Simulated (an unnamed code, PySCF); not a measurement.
Gas-phase reaction R1 → P1 + P2, each structure at its B3LYP-D3(BJ)/def2-TZVP stationary point, reached from a drawn start (curvature not checked).
R1: Ge2H6 (SMILES [GeH3][GeH3]), charge 0, multiplicity 1.
P1, GeH4 (SMILES [GeH4]) (charge 0, multiplicity 1):
```json
[
 {"atom": "Ge", "x (Å)": "0.0000", "y (Å)": "0.0000", "z (Å)": "0.0000"},
 {"atom": "H", "x (Å)": "-0.4944", "y (Å)": "-1.3823", "z (Å)": "-0.4513"},
 {"atom": "H", "x (Å)": "0.4730", "y (Å)": "0.7990", "z (Å)": "-1.2234"},
 {"atom": "H", "x (Å)": "1.1676", "y (Å)": "-0.1698", "z (Å)": "0.9832"},
 {"atom": "H", "x (Å)": "-1.1461", "y (Å)": "0.7531", "z (Å)": "0.6914"}
]
```
P2: GeH2 (SMILES [GeH2]), charge 0, multiplicity 1.

P less R. No zero-point or thermal terms; no spin–orbit coupling.

Frozen-core correlation throughout. In cc and def2 sets filled d and f shells under p-block atoms count as core.

Run with the unnamed code; PySCF for the D3/D4 terms. All values are computed, each at the level named.

Total energies in hartree:

| structure | PBE/def2-TZVPP | B3LYP-D3(BJ)/def2-TZVPP | CCSD(T)/cc-pVQZ |
|---|---|---|---|
| R1 | -4156.955947 | -4157.716188 | -4154.629485 |
| P1 | -2079.058531 | -2079.445980 | -2077.900200 |
| P2 | -2077.822362 | -2078.198850 | -2076.656142 |

Problem. Work out the reaction energy at each level in kJ/mol (1 hartree = 2625.49964 kJ/mol), and say how far PBE/def2-TZVPP lies from CCSD(T)/cc-pVQZ.

Solution. 
- PBE/def2-TZVPP: (-2079.058531) + (-2077.822362) − (-4156.955947) = 0.075054 hartree = 197.1 kJ/mol
- B3LYP-D3(BJ)/def2-TZVPP: (-2079.445980) + (-2078.198850) − (-4157.716188) = 0.071358 hartree = 187.4 kJ/mol
- CCSD(T)/cc-pVQZ: (-2077.900200) + (-2076.656142) − (-4154.629485) = 0.073143 hartree = 192.0 kJ/mol
PBE/def2-TZVPP less CCSD(T)/cc-pVQZ, from the unrounded values: 5.0 kJ/mol. CCSD(T)/cc-pVQZ is the level counted from, the highest shown, and no exact or measured value.
